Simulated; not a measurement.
The numbers below are computed, except where a source is named.
Neutral thorium inside a hard spherical wall (all orbitals vanish at R), configuration held at [Rn] 6d2 7s2 and not refilled when levels cross. Code: a radial shooting solver on a logarithmic mesh with Libxc functionals. Model: scalar-relativistic Kohn-Sham, PBEsol, spin-polarised, spherical densities, finite nucleus; open shells are filled with parallel spins first (spin-orbit coupling, left out, can overturn this in heavy ions); Fermi nuclear charge, rms radius 5.7848 fm. Eigenvalues in eV for spin up, with the zero of energy where the potential of the charges vanishes at infinity; a dash marks a level that is unbound or too diffuse for the functional's potential to be trusted. A positive occupied level is held by the wall or, in an anion where self-interaction has pushed it up, behind a barrier. The pressure on the wall is -dE/dV.

| R (bohr) | E (hartree) | kinetic (hartree) | e(6s) | e(6p) | e(7s) | e(6d) | e(7p, empty) | e(7d, empty) | pressure (GPa) |
|---|---|---|---|---|---|---|---|---|---|
| free | -26426.9346 | 30766.094 | -45.963 | -23.586 | -4.738 | -3.475 | -1.372 | - | 0 |
| 20 | -26426.9346 | 30766.094 | -45.963 | -23.586 | -4.738 | -3.475 | -1.372 | - | < 0.0001 |
| 15 | -26426.9346 | 30766.094 | -45.961 | -23.585 | -4.737 | -3.473 | -1.361 | 1.082 | 0.000129 |
| 8 | -26426.9160 | 30766.235 | -45.292 | -22.942 | -4.184 | -2.915 | -0.135 | 5.736 | 0.700 |
| 4 | -26425.4811 | 30772.555 | -35.097 | -13.500 | 13.833 | 8.611 | 27.193 | 49.735 | 278 |
| 3 | -26420.7146 | 30791.197 | -20.700 | 2.271 | 55.890 | 31.546 | 80.871 | 118.24 | 2610 |
| 2.5 | -26412.2332 | 30821.247 | -2.517 | 24.870 | 115.52 | 64.060 | 151.51 | 201.78 | 10100 |
| 2 | -26387.2567 | 30903.857 | 44.207 | 84.468 | 256.98 | 143.96 | 311.99 | 381.74 | 50200 |

Time and hardware: 8 timed runs behind this took 0.37 to 0.43 s of wall time each (median 0.39 s), on one thread (processor not recorded).
